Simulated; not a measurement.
Input (MP2/def2-TZVP):

Input:
```yaml
crystal:
  periodic: [false, false, false]
  atoms:
    - {symbol: O, position_ang: [-1.36687604, 0.55831406, -0.03290379]}
    - {symbol: Se, position_ang: [0.00828182, -0.28161326, 0.00618097]}
    - {symbol: O, position_ang: [1.33167830, 0.63854228, 0.00663467]}
basis:
  gaussian:
    orbitals: def2-TZVP
magnetization: {spin_polarized: false}
correlation: {method: mp2, electrons: outside_noble_gas}
relax: {f_tol: 0.003, max_steps: 100}
```

Output:

```
Functional definition: HF
these checks for a lower state are left out or cut short: cluster_reference
integrals: 0.07 GiB planned
780 factors; integrals over basis functions are off by at most 3.2e-4 eV
mean field: 0.28 GiB planned
mean field evaluation 1: about -69370.4864 eV, gradient 5.3e1 eV
mean field evaluation 2: about -69370.7287 eV, gradient 5.4e1 eV
mean field evaluation 4: about -69376.0975 eV, gradient 3.0e0 eV
mean field evaluation 8: about -69376.1692 eV, gradient 3.2e-1 eV
mean field evaluation 16: about -69376.1699 eV, gradient 1.8e-6 eV
mean field -69376.16994828 eV, -2549.5272207425 hartree, gradient 1.8e-6 eV, S^2 0.000000; 0 other end points of the search recorded, 0 dependent functions left out; unrestricted orbitals would lower it
16 core orbitals not correlated
reference -69376.16994828 eV, -2549.5272207425 hartree; 9, 9 occupied and 85, 85 virtual orbitals, 780 factors
densities: 0.22 GiB planned
second order -18.11950114 eV of doubles, -0.00000000 eV of singles
the calculation of the forces begins
relax step   1: F+E_penalty+E_count = -69394.28944943 eV  Δ(F+E_penalty+E_count) = +0.000e0 eV  max|allowed force component| = 5.856e-1 eV/Å  Δτ_max = 0.0000 Å  (58 SCF iters, accepted)
these checks for a lower state are left out or cut short: starts, cluster_reference, orbital_swaps, neighbouring_geometries, increment
integrals: 0.07 GiB planned
780 factors; integrals over basis functions are off by at most 3.2e-4 eV
mean field: 0.28 GiB planned
mean field -69376.11476795 eV, -2549.5251929027 hartree, gradient 1.4e-6 eV, S^2 0.000000; 0 other end points of the search recorded, 0 dependent functions left out; unrestricted orbitals would lower it
16 core orbitals not correlated
reference -69376.11476795 eV, -2549.5251929027 hartree; 9, 9 occupied and 85, 85 virtual orbitals, 780 factors
densities: 0.22 GiB planned
second order -18.18232464 eV of doubles, -0.00000000 eV of singles
the calculation of the forces begins
mean field evaluation 32: about -69375.6572 eV, gradient 2.9e0 eV
relax step   2: F+E_penalty+E_count = -69394.29709259 eV  Δ(F+E_penalty+E_count) = -7.643e-3 eV  max|allowed force component| = 2.475e-1 eV/Å  Δτ_max = 0.0099 Å  (63 SCF iters, accepted)
these checks for a lower state are left out or cut short: starts, cluster_reference, orbital_swaps, neighbouring_geometries, increment
integrals: 0.07 GiB planned
780 factors; integrals over basis functions are off by at most 3.3e-4 eV
mean field: 0.28 GiB planned
mean field -69376.06961912 eV, -2549.5235337138 hartree, gradient 1.4e-6 eV, S^2 0.000000; 0 other end points of the search recorded, 0 dependent functions left out; unrestricted orbitals would lower it
16 core orbitals not correlated
reference -69376.06961912 eV, -2549.5235337138 hartree; 9, 9 occupied and 85, 85 virtual orbitals, 780 factors
densities: 0.22 GiB planned
second order -18.22919341 eV of doubles, -0.00000000 eV of singles
the calculation of the forces begins
relax step   3: F+E_penalty+E_count = -69394.29881253 eV  Δ(F+E_penalty+E_count) = -1.720e-3 eV  max|allowed force component| = 8.415e-3 eV/Å  Δτ_max = 0.0075 Å  (64 SCF iters, accepted)
these checks for a lower state are left out or cut short: starts, cluster_reference, orbital_swaps, neighbouring_geometries, increment
integrals: 0.07 GiB planned
780 factors; integrals over basis functions are off by at most 3.3e-4 eV
mean field: 0.28 GiB planned
mean field -69376.06574511 eV, -2549.5233913465 hartree, gradient 1.4e-6 eV, S^2 0.000000; 0 other end points of the search recorded, 0 dependent functions left out; unrestricted orbitals would lower it
16 core orbitals not correlated
reference -69376.06574511 eV, -2549.5233913465 hartree; 9, 9 occupied and 85, 85 virtual orbitals, 780 factors
densities: 0.22 GiB planned
second order -18.23305878 eV of doubles, -0.00000000 eV of singles
the calculation of the forces begins
relax step   4: F+E_penalty+E_count = -69394.29880389 eV  Δ(F+E_penalty+E_count) = +8.641e-6 eV  max|allowed force component| = 2.537e-2 eV/Å  Δτ_max = 0.0007 Å  (64 SCF iters, rejected (line search))
these checks for a lower state are left out or cut short: starts, cluster_reference, orbital_swaps, neighbouring_geometries, increment
integrals: 0.07 GiB planned
780 factors; integrals over basis functions are off by at most 3.3e-4 eV
mean field: 0.28 GiB planned
mean field evaluation 64: about -69376.0548 eV, gradient 2.8e0 eV
mean field -69376.06847572 eV, -2549.5234916946 hartree, gradient 1.4e-6 eV, S^2 0.000000; 0 other end points of the search recorded, 0 dependent functions left out; unrestricted orbitals would lower it
16 core orbitals not correlated
reference -69376.06847572 eV, -2549.5234916946 hartree; 9, 9 occupied and 85, 85 virtual orbitals, 780 factors
densities: 0.22 GiB planned
second order -18.23033790 eV of doubles, -0.00000000 eV of singles
the calculation of the forces begins
relax step   5: F+E_penalty+E_count = -69394.29881362 eV  Δ(F+E_penalty+E_count) = -1.088e-6 eV  max|allowed force component| = 1.188e-4 eV/Å  Δτ_max = 0.0001 Å  (65 SCF iters, accepted)
these checks for a lower state are left out or cut short: cluster_reference
integrals: 0.07 GiB planned
780 factors; integrals over basis functions are off by at most 3.3e-4 eV
mean field: 0.28 GiB planned
mean field evaluation 96: about -69376.0683 eV, gradient 1.4e-1 eV
mean field -69376.06847572 eV, -2549.5234916946 hartree, gradient 1.4e-6 eV, S^2 0.000000; 1 other end points of the search recorded, 0 dependent functions left out; unrestricted orbitals would lower it
16 core orbitals not correlated
reference -69376.06847572 eV, -2549.5234916946 hartree; 9, 9 occupied and 85, 85 virtual orbitals, 780 factors
densities: 0.22 GiB planned
second order -18.23033790 eV of doubles, -0.00000000 eV of singles
the calculation of the forces begins
Total energy: -69394.29881362 eV, -2550.1934442553 hartree
Atom 0 at    -1.384259     0.557120    -0.033144 Å, force    -0.000119     0.000006    -0.000002 eV/Å
Atom 1 at     0.008242    -0.280261     0.006151 Å, force     0.000001    -0.000019     0.000000 eV/Å
Atom 2 at     1.349101     0.638383     0.006904 Å, force     0.000118     0.000013     0.000002 eV/Å
Dipole moment:     0.015572    -0.529507     0.011622 e Å
Checks for a lower state left out: cluster_reference
```
